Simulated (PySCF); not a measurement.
# Does the structure fit the spectrum?

A compound C$_{6}$H$_{14}$Si$_{3}$ gives the data below (simulated from a calculation) and was assigned the structure `C#C[C@@H]1[SiH2]C[SiH2][C@@H](C)[SiH2]1`.

¹³C{¹H} NMR (computed): δ 117.4 (C), 80.6 (C), 9.5 (CH), -2.7 (CH3), -3.1 (CH2), -3.7 (CH3).

¹H NMR (400 MHz, computed): δ 5.18 (m, 1H), 5.05 (m, 1H), 4.82 (m, 1H), 4.47 (m, 1H), 4.47 (m, 1H), 2.33 (m, 1H), 0.63 (m, 1H), 0.56 (d, 3H), 0.39 (m, 1H), 0.24 (m, 3H).

PySCF 2.14.0 with density-fitted response routines calculation with GIAO PBE0/pcSseg-1 shieldings and GFN2-xTB structure; gas phase, relativity neglected, averaged over atoms made equivalent by symmetry, fast rotation or ring inversion, single conformer.

Referencing at the same level of theory: ¹H, ¹³C against TMS.

Problem. Compare with the shifts computed for the proposed structure, pairing carbons in order of shift.

Solution. Structure with atom numbers: `[CH:1]#[C:2][C@@H:3]1[SiH2:4][CH2:5][SiH2:6][C@@H:7]([CH3:8])[SiH2:9]1`. Each H is labelled by its parent atom.

| atom | computed for proposal | given list | difference |
| --- | --- | --- | --- |
| C2 | 88.8 | 117.4 | -28.6 |
| C1 | 72.9 | 80.6 | -7.7 |
| C8 | 13.4 | 9.5 | +3.9 |
| C7 | -0.3 | -2.7 | +2.4 |
| C3 | -1.2 | -3.1 | +1.9 |
| C5 | -11.1 | -3.7 | -7.4 |

The rms difference is 12.6 ppm and the largest -28.6 ppm at C2 (alkyne carbon). The carbon types in order of shift don't match either: C, CH, CH3, CH, CH, CH2 for the proposal against C, C, CH, CH3, CH2, CH3 in the data. The proposal doesn't fit.

Problem. Which isomer fits?

Solution. `C[SiH2]C#C[C@@H]1[SiH2]C[Si@@H]1C`.

Carbon types of the structure: 2 × C, 1 × CH, 1 × CH2, 2 × CH3, leaving 5 H on heteroatoms. δC 117.4, 80.6: alkyne carbon. δC -2.7, -3.7: methyl carbon bonded to Si; an electropositive neighbour leaves it electron-rich and shielded. δH 0.63, 0.39: hydrogen on an sp3 CH2 bonded to 2 Si; an electropositive neighbour shields it, as in TMS itself. δH 0.56, 0.24: hydrogen on a methyl carbon bonded to Si; an electropositive neighbour shields it, as in TMS itself.

The data come from this structure; uniqueness wasn't tested.

Shifts are as computed. Against solution values, carbons near 30 ppm lie about +3 ppm off and those near 130 ppm about +5 ppm. Of 1309 compounds with measured shifts, 239 miss one by over three times the rms of a fit or turn the order of signals round; such compounds aren't used in these exercises. No couplings were computed; multiplicities are counted from neighbouring protons, with m where these are inequivalent, close in shift, in a saturated or five-membered ring or joined by F or P, and br s for small geminal =CH2 splittings.

Of two timed runs behind this (PBE0/pcSseg-1 NMR shielding; inputs of 23 atoms), the shorter needed 73 s of wall time and the longer 1.9 min, on one thread of Arm Neoverse N1 or Arm Neoverse V1. The hosts were shared with other jobs, which can slow a run.
